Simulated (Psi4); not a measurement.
Interaction energy at the lowest point of the other level's approach curve of weakly bound pairs, at PBE-D3(BJ) and at SAPT0.

Values in kJ/mol, from Psi4. Where two bases are given, the first is that of PBE-D3(BJ). SAPT0 is a level with its own limits. The orientations were chosen at GFN2-xTB, which favours that level's own wells.

```tsv
system	basis	PBE-D3(BJ)	SAPT0	PBE-D3(BJ) − SAPT0
C1CC1.[H][H] singlet	def2-TZVP / jun-cc-pVDZ	-3.0	-1.4	-1.5
C.C#C singlet	def2-TZVP / jun-cc-pVDZ	-3.0	-1.1	-1.9
O=CO.[SeH2] singlet	def2-TZVP / jun-cc-pVDZ	-8.6	-7.8	-0.8
FC(F)F.[SiH3][SiH3] singlet	def2-TZVP / jun-cc-pVDZ	-3.7	-0.6	-3.1
C=O.[SiH3][SiH3] singlet	def2-TZVP / jun-cc-pVDZ	-6.1	-3.8	-2.3
ClCl.F[Si](F)(F)F singlet	def2-TZVP / jun-cc-pVDZ	-5.6	-2.2	-3.4
O[Si](O)(O)O.[H][H] singlet	def2-TZVP / jun-cc-pVDZ	-3.0	-1.1	-1.9
O=S=O.[GeH4] singlet	def2-TZVP / jun-cc-pVDZ	-5.5	-2.5	-3.0
CCC.[SeH2] singlet	def2-TZVP / jun-cc-pVDZ	-6.3	-2.8	-3.4
O[Si](O)(O)O.[SiH3]Cl singlet	def2-TZVP / jun-cc-pVDZ	-17.7	-13.9	-3.8
```

The mean difference from SAPT0 is -2.5 kJ/mol (median -2.7) and the mean absolute one 2.5 kJ/mol (median 2.7); PBE-D3(BJ) lies above in 0 and below in 10 of 10 cases. It is closest for O=CO.[SeH2] singlet (-0.8), C1CC1.[H][H] singlet (-1.5), C.C#C singlet (-1.9) and furthest off for O[Si](O)(O)O.[SiH3]Cl singlet (-3.8), CCC.[SeH2] singlet (-3.4), ClCl.F[Si](F)(F)F singlet (-3.4).
